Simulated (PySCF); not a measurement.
Someone meant to run HF/3-21G (PySCF) on F₄Sn, charge -1, doublet (typed; the unrestricted solution is spin-contaminated), at a GFN2-xTB geometry (such geometries of metal compounds can be far from the true shape) (a state made from the parent by changing its charge; the spin is typed, not shown lowest) (all electrons, no relativity).

Input for PySCF:
```python
from pyscf import gto, scf

mol = gto.Mole()
mol.atom = '''
F    -0.51457371   -0.80236473   -0.39392709
Sn    0.00000000    0.00000000    0.00000000
F    -1.36890091    1.83770533    0.04532888
F     0.67888066   -0.49971285    2.13131729
F     1.83351739    0.44504026   -1.30125264
'''
mol.basis = '3-21g'
mol.charge = -1
mol.spin = 1
mol.verbose = 4
mol.build()

mf = scf.UHF(mol)
mf.kernel()
```

What the program printed (banner, timings and long lists left out):

```
PySCF version 2.14.0

[INPUT] verbose = 4
[INPUT] num. atoms = 5
[INPUT] num. electrons = 87
[INPUT] charge = -1
[INPUT] spin (= nelec alpha-beta = 2S) = 1
[INPUT] symmetry False subgroup None
[INPUT] Mole.unit = angstrom
[INPUT] Symbol           X                Y                Z      unit          X                Y                Z       unit  Magmom
[INPUT]  1 F     -0.514573710000  -0.802364730000  -0.393927090000 AA   -0.972403382801  -1.516249591711  -0.744414313147 Bohr   0.0
[INPUT]  2 Sn     0.000000000000   0.000000000000   0.000000000000 AA    0.000000000000   0.000000000000   0.000000000000 Bohr   0.0
[INPUT]  3 F     -1.368900910000   1.837705330000   0.045328880000 AA   -2.586847811568   3.472759771353   0.085659168733 Bohr   0.0
[INPUT]  4 F      0.678880660000  -0.499712850000   2.131317290000 AA    1.282898518664  -0.944320427426   4.027605962650 Bohr   0.0
[INPUT]  5 F      1.833517390000   0.445040260000  -1.301252640000 AA    3.464845711727   0.841004205805  -2.459011108467 Bohr   0.0

nuclear repulsion = 622.704615278463
number of shells = 33
number of NR pGTOs = 141
number of NR cGTOs = 67
basis = 3-21g
ecp = {}

******** <class 'pyscf.scf.uhf.UHF'> ********
method = UHF
initial guess = minao
damping factor = 0
level_shift factor = 0
DIIS = <class 'pyscf.scf.diis.CDIIS'>
diis_start_cycle = 1
diis_space = 8
diis_damp = 0
SCF conv_tol = 1e-09
SCF conv_tol_grad = None
SCF max_cycles = 50
direct_scf = True
direct_scf_tol = 1e-13
number electrons alpha = 44  beta = 43
Set gradient conv threshold to 3.16228e-05
init E= -6381.48340191642

cycle= 1 E= -6388.75849908039  delta_E= -7.28  |g|= 0.856  |ddm|= 2.51
cycle= 2 E= -6388.93417058508  delta_E= -0.176  |g|= 0.521  |ddm|= 1.21
cycle= 3 E= -6389.00602539911  delta_E= -0.0719  |g|= 0.0452  |ddm|= 0.324
cycle= 4 E= -6389.00922800986  delta_E= -0.0032  |g|= 0.0244  |ddm|= 0.147
cycle= 5 E= -6389.01019040741  delta_E= -0.000962  |g|= 0.0126  |ddm|= 0.0845
cycle= 6 E= -6389.01056434439  delta_E= -0.000374  |g|= 0.00658  |ddm|= 0.0607
cycle= 7 E= -6389.01068984746  delta_E= -0.000126  |g|= 0.00214  |ddm|= 0.0455
cycle= 8 E= -6389.01070162583  delta_E= -1.18e-05  |g|= 0.000654  |ddm|= 0.0116
cycle= 9 E= -6389.0107027016  delta_E= -1.08e-06  |g|= 0.000209  |ddm|= 0.00341
cycle= 10 E= -6389.01070281595  delta_E= -1.14e-07  |g|= 5.49e-05  |ddm|= 0.00129
cycle= 11 E= -6389.01070282467  delta_E= -8.72e-09  |g|= 1.5e-05  |ddm|= 0.000395
cycle= 12 E= -6389.01070282544  delta_E= -7.67e-10  |g|= 4.56e-06  |ddm|= 0.000138
Extra cycle  E= -6389.01070282555  delta_E= -1.17e-10  |g|= 2.75e-06  |ddm|= 2.64e-05
converged SCF energy = -6389.01070282555  <S^2> = 0.76675246  2S+1 = 2.0166829
```

Question: What went wrong, and how is it mended?

Answer: Atom 1 was placed far too close to atom 2. The run ends without an error, but with the wrong result: -6389.01070 Eh against -6391.89419 Eh for the correct input (2.88 Eh). Signs: nuclear repulsion 622.70 Eh in place of 484.30 Eh; <S^2> 0.77 in place of 0.86. Mend: move it back to a bonding distance.
```diff
 mol.atom = '''
-F    -0.51457371   -0.80236473   -0.39392709
-Sn    0.00000000    0.00000000    0.00000000
-F    -1.36890091    1.83770533    0.04532888
-F     0.67888066   -0.49971285    2.13131729
-F     1.83351739    0.44504026   -1.30125264
+    F    -1.143497   -1.783033   -0.875394
+    Sn    0.000000    0.000000    0.000000
+    F    -1.368901    1.837705    0.045329
+    F     0.678881   -0.499713    2.131317
+    F     1.833517    0.445040   -1.301253
 '''
```
